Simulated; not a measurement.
Values are calculated unless marked as measured or tabulated.
Q: The mean radii <r> (bohr) of the occupied orbitals of an atom or ion are listed with their occupations. Level of theory: Dirac Kohn-Sham, PBE, spin-unpolarised, spherical densities, finite nucleus; Fermi nuclear charge, rms radius of each element as measured or else 0.836 A^(1/3) + 0.57 fm (a radial shooting solver on a logarithmic mesh with Libxc functionals).

orbital  occ.      <r>
1s1/2       2  0.01220
2s1/2       2  0.05015
2p1/2       2  0.04010
2p3/2       4  0.05122
3s1/2       2   0.1280
3p1/2       2   0.1193
3p3/2       4   0.1374
3d3/2       4   0.1173
3d5/2       4   0.1226

Name the element and its charge. Open shells, if any, fill j = l - 1/2 first.

A: Z = 99, einsteinium, charge +73: Es73+ in [Ar] 3d8. The 1s radius gives Z: for a bare nucleus <r> = (2 gamma + 1)/(2Z) with gamma = sqrt(1 - (Z/c)^2), 0.01203 bohr for Z = 99, and screening makes it slightly larger (0.01220 here). The occupations add up to 26, and the charge is Z minus that.

Cost: the run behind this took 0.08 s of wall time on one thread (processor not recorded).
